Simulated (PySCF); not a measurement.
Level of theory: ωB97X-D3(BJ)/def2-TZVP // B3LYP-D3(BJ)/def2-TZVP (PySCF). All species are isolated molecules in the gas phase. One relaxed conformer stands for a flexible species; it need not be the lowest. Delta-SCF ions had no search for a lower state. Excitations are Tamm–Dancoff values on a coarser integration grid. The basis has no diffuse functions, so Rydberg states are missing or too high.

Reference species (SMILES): `S(S)CS` (neutral, multiplicity 1).

| Property | Result |
|---|---|
| vertical ionisation energy (Delta-SCF) | 9.30 eV |
| S1 excitation (TDA) | 4.97 eV |
| HOMO–LUMO gap | 10.65 eV |

Changed species: `SC(S)S`.

Task: What does the change do to the vertical ionisation energy (Delta-SCF), S1 excitation (TDA) and HOMO–LUMO gap?

Result: the vertical ionisation energy (Delta-SCF) falls by 0.24 eV, to 9.06 eV; the S1 excitation (TDA) drops by 0.35 eV, to 4.62 eV; the HOMO–LUMO gap falls by 0.51 eV, to 10.14 eV.
